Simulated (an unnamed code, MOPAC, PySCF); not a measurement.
Dimer: GeH3I (SMILES [GeH3][I]) (first 5 atoms) with CH4 (SMILES C); geometry from B3LYP-D3(BJ)/def2-TZVP, rigid monomers moved along the line of their centres of mass till Ge1···C6 is 5.31 Å.
(charge 0, multiplicity 1):
```csv
atom,x (Å),y (Å),z (Å)
Ge,-0.9660,1.1365,0.7584
I,0.2171,-0.9970,0.0510
H,0.0675,2.0284,1.4540
H,-1.5092,1.7979,-0.5139
H,-2.0998,0.7416,1.7102
C,0.2165,0.0341,5.8191
H,0.5965,-0.5550,4.9858
H,0.5955,-0.3740,6.7549
H,0.5458,1.0673,5.7162
H,-0.8722,-0.0026,5.8232
```

Counterpoise-corrected where a basis set is named; no monomer relaxation. Rows marked so take none.

Correlated levels freeze the cores. Filled d and f shells under p-block atoms count as core. CBS: X⁻³ extrapolation of the correlation energy, Hartree–Fock from the larger set. Rows in 3-21G, STO-3G carry no dispersion term and start afresh at each structure; the Pople sets are all-electron and without relativity. The state reached by AM1, PM3, PM6, PM7 isn't checked; PM7 holds dispersion and hydrogen-bond terms.

Run with the unnamed code (Gaussian basis) for Hartree–Fock, density functionals and correlated methods; MOPAC for AM1, PM3, PM6, PM7 (differences of heats of formation); PySCF for 3-21G rows, STO-3G rows, the dispersion terms.  In def2 rows elements past Kr take small-core potentials, without spin–orbit coupling.

Other levels give for the interaction energy: PBE/def2-TZVPPD -0.13; B3LYP/def2-TZVPPD 0.06; B3LYP-D3(BJ)/def2-TZVPPD -0.30; wB97M-V/def2-TZVPPD -0.31; MP2/CBS(def2-SVPD, def2-TZVPPD) + ΔCCSD(T)/def2-SVPD -0.29 kcal/mol.

Common cheap choices:

```tsv
level	interaction energy (kcal/mol)
AM1	-0.02
PM3	0.08
PM6	-0.11
PM7	-0.33
HF/STO-3G (no counterpoise)	-0.03
HF/3-21G (no counterpoise)	-0.11
B3LYP/3-21G (no counterpoise)	-0.08
```

The unnamed code is an electronic-structure program.
